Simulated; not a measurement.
Reaction (redistribution): `C[SiH]1[SiH2]B1[SiH3]` + `[CH3][GaH][SH]` → `C[SiH]1B[SiH2]1` + `[SiH3][CH2][GaH][SH]`

Isolated molecules relaxed with PBE0-D4/def2-TZVP; ΔE leaves out vibrations. CCSD(T)/CBS is the MP2 limit (def2-TZVPP, def2-QZVPP) plus CCSD(T) − MP2 in def2-TZVPP, frozen cores. Functionals use def2-TZVPP. B3LYP here is the variant with VWN-RPA as its local correlation; programs differ in this. For Ga outer-core shells are correlated without core-valence functions, which leaves a few kJ/mol of doubt a bond. Scalar relativity is left out up to krypton. Each species was taken in one conformer, which may not be the lowest.

```tsv
level	ΔE (kcal/mol)	difference from CCSD(T)/CBS
PBE-D4	4.7	1.9
r2SCAN-D4	3.7	0.9
PBE0-D4	4.2	1.4
B3LYP-D4	3.2	0.4
ωB97X-V	2.9	0.1
ωB97M-V	2.3	-0.5
PBE	4.6	1.8
r2SCAN	3.7	0.9
PBE0	4.2	1.4
B3LYP	3.1	0.3
SCS-MP2/def2-TZVPP	3.1	0.3
CCSD/def2-TZVPP	2.7	-0.1
MP2/def2-QZVPP	3.4	0.6
SCS-MP2/def2-QZVPP	2.9	0.1
MP2/CBS(def2)	3.3	0.5
CCSD/CBS(def2)	2.4	-0.4
CCSD(T)/CBS	2.8	0
```

Largest T1 diagnostic among the species: 0.013.

In def2-TZVPP, CCSD(T) changes the Hartree–Fock value by +1.4 kcal/mol (the triples alone add +0.4 kcal/mol) and MP2 changes it by +1.9 kcal/mol.

CCSD(T)/CBS has its own doubt, a few kJ/mol and more with outer-core shells, so smaller differences from it don't rank the levels.

Wall-clock times of runs on species here (8 to 14 atoms): PBE-D4/def2-TZVPP single point (4 runs), 2.6 to 4.4 s each; B3LYP-D4/def2-TZVPP single point (4 runs), 4.7 to 9 s each; MP2/def2-QZVPP single point (4 runs), 23 to 46 s each; CCSD(T)/def2-TZVPP single point (4 runs), 52 s to 12 min each. They ran on 2 to 4 threads of Arm Neoverse V1 or Arm Neoverse V2 (where recorded). Some hosts were shared with other jobs. The program was a development build.
